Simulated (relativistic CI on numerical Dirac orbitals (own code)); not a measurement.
**Rf³⁵⁺: computed level list**

Computed by Dirac-Coulomb-Breit CI, separate exchange-only KLI orbitals for each configuration, model QED, unscaled Slater integrals (own radial code, finite nucleus).

CI space (outside the closed core [Kr] 4d10 4f14): 5s²5p⁶5d, 5s²5p⁶5f, 5s²5p⁵5d², 5s²5p⁶5g, 5s²5p⁶6s, 5s²5p⁵5d5f, 5s5p⁶5d², 5s²5p⁶6p, 5s²5p⁵5d5g, 5s5p⁶5d5f, 5s²5p⁶6d, 5s²5p⁵5d6s, 5s5p⁶5d5g, 5s²5p⁶6f, 5s²5p⁵5d6p, 5s²5p⁶7s, 5s²5p⁶7p, 5s²5p⁶6g, 5s5p⁶5f6s, 5p⁶5d³, 5p⁵5d⁴, 5p⁵5d³5f, 5p⁶5d5f², 5p⁶5f³, 5p⁵5d²5f², 5p⁶5f²5g, 5p⁶5f²6s, 5p⁵5d5f³, 5s5p⁶5f², 5s5p⁵5f³. Double excitations out of closed p, d and f shells are left out; levels of such configurations are missing from the list, as are those of other unlisted configurations, and high levels can miss mixing partners. These lack a partner that the ground configuration has and come out too high: 5s²5p⁵5d5g, 5s²5p⁵5d6s, 5s²5p⁵5d6p, 5s²5p⁶6p, 5s²5p⁶6d.

The lowest level is 5s²5p⁶5d ²D3/2, with 100 % of that term; Hund's rules for 5s²5p⁶5d give ²D with J = 3/2, in agreement.

```csv
No.,Configuration,Term,J,E (cm⁻¹),%,Next component (%),Landé g
1,5s²5p⁶5d,²D,3/2,0,100,,0.796
2,5s²5p⁶5d,²D,5/2,210780,100,,1.197
3,5p⁵5d²(3F),⁴D°,3/2,1104648,39,25 ⁴F°,0.971
4,5p⁵5d²(3F),⁴D°,1/2,1112213,83,15 ²P°,0.145
5,5p⁵5d²(3F),⁴F°,5/2,1127826,34,24 ²D°,1.016
6,5p⁵5d²(3F),²G°,7/2,1137232,34,30 ⁴G°,1.024
7,5p⁵5d²(1S),²P°,3/2,1186040,31,23 ⁴P°,1.336
8,5p⁵5d²(3F),⁴D°,5/2,1296910,47,24 ⁴P°,1.298
9,5p⁵5d²(3F),⁴G°,9/2,1316892,69,18 ²G°,1.175
10,5p⁵5d²(3F),⁴F°,7/2,1321069,40,37 ⁴D°,1.263
11,5p⁵5d²(3F),⁴D°,3/2,1334376,45,35 ²D°,1.095
12,5p⁵5d²(3P),⁴P°,5/2,1336438,37,36 ²F°,1.200
13,5p⁵5d²(1G),²H°,11/2,1343864,69,31 ⁴G°,1.144
14,5p⁵5d²(3F),²G°,7/2,1349468,45,31 ²F°,1.068
15,5p⁵5d²(3P),²S°,1/2,1361733,33,31 ⁴P°,1.632
16,5p⁵5d²(1G),²F°,7/2,1377333,33,29 ²G°,1.147
17,5p⁵5d²(3P),⁴D°,5/2,1380737,44,41 ²D°,1.237
18,5p⁵5d²(3P),⁴S°,3/2,1388283,35,30 ²D°,1.438
19,5p⁵5d²(1G),²G°,9/2,1394491,63,19 ²H°,1.105
20,5p⁵5d²(1G),²F°,5/2,1444819,67,19 5s²5p⁶5f ²F°,0.871
21,5p⁵5d²(3F),²D°,3/2,1478855,43,27 ⁴F°,0.864
22,5p⁵5d²(3P),²P°,1/2,1519010,75,18 ⁴D°,0.667
23,5p⁵5d²(3F),⁴G°,11/2,1526751,69,31 ²H°,1.214
24,5p⁵5d²(1D),²D°,5/2,1543414,53,19 ²F°,1.212
25,5p⁵5d²(1D),²F°,7/2,1547759,46,35 ⁴D°,1.224
26,5p⁵5d²(3F),⁴F°,9/2,1557434,47,44 ²G°,1.196
27,5p⁵5d²(1D),²P°,1/2,1582828,57,29 ²S°,1.122
28,5p⁵5d²(3F),²F°,7/2,1618454,41,28 ⁴D°,1.180
29,5p⁵5d²(1S),²P°,3/2,1641599,58,22 ²D°,1.280
30,5s²5p⁶5f,²F°,5/2,1706478,38,36 5s²5p⁵5d² ²D°,1.037
31,5p⁵5d²(3P),²P°,3/2,1712363,52,16 ²D°,1.305
32,5s²5p⁶5f,²F°,5/2,1744810,42,23 5s²5p⁵5d² ²D°,0.996
33,5s²5p⁶5f,²F°,7/2,1767895,73,11 5s²5p⁵5d² ²G°,1.128
34,5s²5p⁶6s,²S,1/2,2075582,99,,1.999
35,5p⁵5d²(3F),⁴G°,5/2,2371893,48,41 ²F°,0.756
36,5s²5p⁶6p,²P°,1/2,2443836,86,7 5s²5p⁵5d² ²P°,0.661
37,5p⁵5d²(1S),²P°,1/2,2484912,46,29 ⁴D°,0.648
38,5p⁵5d²(3F),²D°,3/2,2509928,57,26 ⁴F°,0.779
39,5p⁵5d²(3F),⁴G°,7/2,2558327,48,23 ²G°,1.017
40,5s²5p⁵5d²,²D°,5/2,2564084,27,21 ⁴F°,1.062
41,5p⁵5d²(3P),⁴D°,3/2,2575699,42,26 ²D°,1.169
42,5p⁵5d²(3P),⁴P°,1/2,2579447,47,27 ⁴D°,1.765
43,5p⁵5d²(1G),²H°,9/2,2592837,52,33 ²G°,1.022
44,5p⁵5d²(3F),²D°,5/2,2683823,40,22 ⁴D°,1.147
45,5s²5p⁵5d5f,⁴G,5/2,2691795,88,9 ²F,0.610
46,5p⁵5d²(1G),²F°,7/2,2694464,55,20 ²G°,1.139
47,5p⁵5d²(3P),²P°,3/2,2702333,46,18 ⁴D°,1.324
48,5s²5p⁵5d5f,⁴G,7/2,2735054,50,28 ⁴H,0.901
49,5s²5p⁵5d5f,²I,11/2,2742502,45,35 ⁴I,0.973
50,5s²5p⁵5d5f,⁴F,3/2,2749502,42,24 ²D,0.756
51,5s²5p⁵5d5f,⁴H,9/2,2761364,34,26 ²H,0.927
52,5s²5p⁵5d5f,⁴F,5/2,2761475,31,29 ²D,1.034
53,5s²5p⁵5d5f,⁴D,1/2,2762372,68,28 ²P,0.274
54,5p⁵5d²(3F),⁴D°,7/2,2777651,33,32 ²F°,1.206
55,5s²5p⁵5d5f,²F,7/2,2784218,28,26 ⁴G,1.039
56,5s²5p⁵5d5f,⁴F,3/2,2786696,56,27 ⁴D,0.702
57,5p⁵5d²(3F),²G°,9/2,2796966,42,21 ⁴G°,1.120
58,5s²5p⁵5d5f,⁴F,5/2,2797114,42,16 ⁴G,0.998
59,5p⁵5d²(1D),²P°,3/2,2799369,31,27 ²D°,1.336
60,5s²5p⁵5d5f,⁴D,7/2,2805015,25,21 ²F,1.155
61,5p⁵5d²(1D),²F°,5/2,2811702,38,33 ²D°,1.099
62,5s²5p⁵5d5f,⁴P,1/2,2811758,53,23 ²S,2.057
63,5s²5p⁵5d5f,⁴G,9/2,2818444,46,26 ⁴F,1.162
64,5s²5p⁵5d5f,²H,11/2,2823223,40,32 ⁴G,1.145
65,5s²5p⁵5d5f,⁴I,13/2,2825280,61,29 ²I,1.107
66,5s²5p⁵5d5f,²G,7/2,2835969,35,17 ⁴F,1.053
67,5s²5p⁵5d5f,²H,9/2,2840670,32,22 ⁴H,1.026
68,5s²5p⁵5d5f,²F,5/2,2843735,33,23 ²D,1.117
69,5s²5p⁵5d5f,²H,9/2,2845941,45,30 ²G,1.026
70,5s²5p⁵5d5f,⁴G,7/2,2846599,25,24 ⁴D,1.110
```

Energies count from the lowest computed level; ° marks odd parity. Percentages are summed over parent terms; the parents shown are those of the largest component, closed shells are left out there.

The mean weight of the leading LS term, summed over parents, in these 70 levels is 49 %, and that of the leading jj configuration (from the same eigenvectors) 91 %, so jj coupling describes them better and the LS labels are nominal.

At this charge energies of transitions that change n are usually good to better than 1 %, and those within a shell (Δn = 0) to a few per cent.

LS names give the leading component of a level, which can be under half, so a name can repeat, a term be missing and a line seem to break the LS rules.

Time and hardware: the run behind this took 13 s of wall time on one thread of Intel Xeon Platinum 8488C (Sapphire Rapids). The host was shared with other jobs, which can slow a run.
